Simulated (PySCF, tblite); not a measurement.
Isomers of C4H16N2OSi2. Level: GFN2-xTB in tblite, geometry and Hessian alike; calculated harmonic values, unscaled, isolated species. The method is semi-empirical: single wavenumbers can be off by several per cent or more. Modes of hydrogen on silicon can be 10 to 20 % off. One conformer each.

Electronic energies: PBE0/pcSseg-1 single points on the GFN2-xTB geometries (PySCF, gas phase).

| SMILES | electronic energy, lowest = 0 (kJ/mol) |
| --- | --- |
| CN[Si@H](N)O[SiH2]C(C)C | 0.0 |
| CCCO[Si@](N)([SiH3])NC | 166.1 |
| C[Si@](N)(O)NCCC[SiH3] | 83.3 |
| CN[Si@](N)([SiH3])OC(C)C | 154.5 |
| CC(C)O[Si@H](C)[SiH](N)N | 123.6 |
| CC[SiH2]O[Si@@H](N)N(C)C | 22.4 |

Task: How do GFN2-xTB zero-point energies change the relative energies?

Result: 
```csv
SMILES,ZPE (kJ/mol),of it from modes above 1550 cm⁻¹,electronic (kJ/mol),"with ZPE, lowest = 0 (kJ/mol)",lowest mode (cm⁻¹),rings
CN[Si@H](N)O[SiH2]C(C)C,530.1,281.7,0.0,0.0,20,0
CC[SiH2]O[Si@@H](N)N(C)C,527.6,277.6,22.4,19.9,4i,0
C[Si@](N)(O)NCCC[SiH3],525.6,285.7,83.3,78.8,12i,0
CC(C)O[Si@H](C)[SiH](N)N,530.0,288.8,123.6,123.5,13i,0
CN[Si@](N)([SiH3])OC(C)C,526.4,280.7,154.5,150.8,24,0
CCCO[Si@](N)([SiH3])NC,527.6,279.5,166.1,163.7,19,0
```

The zero-point energies span 4.5 kJ/mol, from `C[Si@](N)(O)NCCC[SiH3]` to `CN[Si@H](N)O[SiH2]C(C)C`. Slightly imaginary modes are left out of the zero-point energy: `CC[SiH2]O[Si@@H](N)N(C)C` 4.1i cm⁻¹, `C[Si@](N)(O)NCCC[SiH3]` 11.5i cm⁻¹ and `CC(C)O[Si@H](C)[SiH](N)N` 13.3i cm⁻¹. The order is unchanged.

Task: And how do the electronic energies of GFN2-xTB itself compare?

Result: `CN[Si@H](N)O[SiH2]C(C)C` 3.8; `CC[SiH2]O[Si@@H](N)N(C)C` 0.0; `C[Si@](N)(O)NCCC[SiH3]` 183.1; `CC(C)O[Si@H](C)[SiH](N)N` 184.2; `CN[Si@](N)([SiH3])OC(C)C` 176.2; `CCCO[Si@](N)([SiH3])NC` 190.8 kJ/mol, lowest = 0. Against the energies above, taken from the same isomer `CN[Si@H](N)O[SiH2]C(C)C`, the largest difference is 96.0 kJ/mol.

Wall times with 25 atoms in the input: PBE0/pcSseg-1 NMR shielding in PySCF (6 runs), 73 s to 3.5 min each. They ran on one thread of Arm Neoverse V1 or Intel Xeon at 2.5 GHz. The times give a sense of scale. The hosts were shared, so the times are rough.
